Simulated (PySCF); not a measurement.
C2H8GeO, SMILES [CH3][GeH]([CH3])[OH].

Geometry optimised at PBE0-D3(BJ)/def2-SVP. This is a generated structure with no PubChem entry under its InChIKey; it may be hypothetical. The values are those of a single conformer.

Two levels are set side by side: TDDFT-PBE/def2-SVPD (PySCF) and TDDFT-LC-ωPBE/def2-SVPD (PySCF). Vertical, same geometry. The lowest singlet is HOMO→LUMO 99 % with PBE and HOMO→LUMO 55 %, HOMO→LUMO+1 27 % with the other functional; states are paired by order. Differences are taken from unrounded values.

```json
[
 {"quantity": "lowest singlet excitation (eV)", "TDDFT-PBE": "6.08"},
 {"quantity": "lowest triplet excitation (TDA) (eV)", "TDDFT-PBE": "5.84"}
]
```

### Question
These are the TDDFT-PBE values. What does TDDFT-LC-ωPBE give? (An estimate is asked for; the answer gives what the named calculation found.)

### Answer

```json
[
 {"quantity": "lowest singlet excitation (eV)", "TDDFT-LC-ωPBE": "7.45", "TDDFT-PBE minus TDDFT-LC-ωPBE": "-1.37"},
 {"quantity": "lowest triplet excitation (TDA) (eV)", "TDDFT-LC-ωPBE": "7.00", "TDDFT-PBE minus TDDFT-LC-ωPBE": "-1.16"}
]
```

A lower first singlet is the usual sign of a functional without exact exchange. Differences between two approximate levels are no errors against the true value.

Rough cost on one machine, each run with all the roots and properties that it gave: TDDFT-LC-ωPBE against TDDFT-PBE about 6 times.
